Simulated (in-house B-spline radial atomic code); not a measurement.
# Ionising Rn XVIII (Rn17+) with different functionals

Computed with an all-electron radial atomic-structure program (B-spline basis): scalar-relativistic (spin-free X2C) Hamiltonian, Fermi nucleus of rms radius 5.6915 fm, spin-polarised at highest spin, spherical fractional occupations for the functionals, the average over the highest-spin determinants for Hartree-Fock. The ionisation energy is the difference of two self-consistent energies, [Xe] 4f14 5d1 → [Xe] 4f14, without Breit or QED terms; ε is the level of the shell that loses the electron (its least bound occupied spin orbital). There is no spin-orbit coupling in this Hamiltonian.

Hybrids are left out here: with spherical fractional occupations of an open shell their exact exchange keeps a self-interaction that integer-occupation calculations don't have.

```tsv
method	rung	ΔSCF (eV)	-ε(5d) (eV)
Hartree-Fock	Hartree-Fock	363.10	363.59
LDA VWN5	LDA	?	?
BP86	GGA	?	?
PW91	GGA	364.64	352.49
```

**Question.** What does LDA VWN5 give?

**Answer.** ΔSCF 364.95 eV, and -ε(5d) = 352.75 eV.

**Question.** What does BP86 give?

**Answer.** ΔSCF 364.55 eV, and -ε(5d) = 352.43 eV.

**Question.** How do they compare with the NIST value?

**Answer.** NIST lists 367 eV ± 3 (tabulated theory, ground level to ground level). Errors run from -3.90 to -2.05 eV; all lie within about twice that uncertainty, so the table can't rank the methods. Hartree-Fock also lacks correlation.

Run times: 4 timed runs behind this took 0.47 to 0.87 s of wall time each, on one thread (processor not recorded).
